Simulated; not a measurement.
Reactions of C2H7B, SMILES `CBC`.

Computed with an electronic-structure code on PBE0-D4/def2-TZVP structures; ΔE is electronic, products minus reactants. CCSD(T)/CBS is the MP2 limit (def2-TZVPP, def2-QZVPP) plus CCSD(T) − MP2 in def2-TZVPP, frozen cores. This one scheme is used for every species, atoms too. DFT in def2-TZVPP. Open shells (•) are unrestricted, without spin–orbit coupling. Spin–orbit coupling would lower the free atoms: a little for Cl. def2 core potentials past Kr. Bonds to Sn are less sure, by a few kJ/mol each and by 10 to 20 or more in all where they break to atoms, as the def2 sets lack core-valence functions. Each species was taken in one conformer, which may not be the lowest.

| reaction | CCSD(T)/CBS(def2) (kJ/mol) |
| --- | --- |
| `CBC` + `C=CCl` → `CB/C=C/Cl` + CH₄ | -32 |
| `CBC` + `CCCC(=O)O` → `CCCC(=O)OC` + `BC` | ? |
| `CBC` + `C#[C][SnH3]` → `C#CB(C)C` + `[SnH4]` | ? |
| `CBC` + `[SiH3]O[SiH2]S` → `CS[SiH2]O[SiH3]` + `BC` | 63 |
| `CBC` + `O[SiH]([SiH3])N[SiH3]` → `CB(C)N[SiH3]` + `O[SiH2][SiH3]` | -53 |
| `CBC` + `N[SiH](N)O` → `CB[SiH](N)N` + CH₃OH | 260 |
| `CBC` + `C[SiH2]N` → `CBN[SiH2]C` + CH₄ | -138 |
| `CBC` + `CBCC#CC` → `CBBC` + `CC#CCC` | 70 |
| `CBC` + Cl• → `C[B]C`• + HCl | 9 |
| `CBC` + `F[SiH2]O[SiH](F)F` → `CB[SiH](F)F` + `CO[SiH2]F` | ? |

(1) Fill in the missing values. (Estimate.)

Largest T1 diagnostic: 0.014, for `C#[C][SnH3]`.

Results:

(1) The program gave: `CBC` + `CCCC(=O)O` → `CCCC(=O)OC` + `BC`: +92.5 kJ/mol; `CBC` + `C#[C][SnH3]` → `C#CB(C)C` + `[SnH4]`: -38.0 kJ/mol; `CBC` + `F[SiH2]O[SiH](F)F` → `CB[SiH](F)F` + `CO[SiH2]F`: +272.0 kJ/mol.

Wall times of runs on species here (2 to 17 atoms): PBE0-D4/def2-TZVPP single point (28 runs), 0.2 to 5.5 s each on 2 to 4 threads, plus one NVIDIA H100 GPU for 3 of the runs; PBE0-D4/def2-TZVP vibrational analysis (21 runs), 1.5 s to 9.6 min each on 2 to 4 threads. They ran on various AMD EPYC, Arm Neoverse and Intel Xeon processors (where recorded). Some hosts and some GPUs were shared, so the times are rough. The program was a development build.
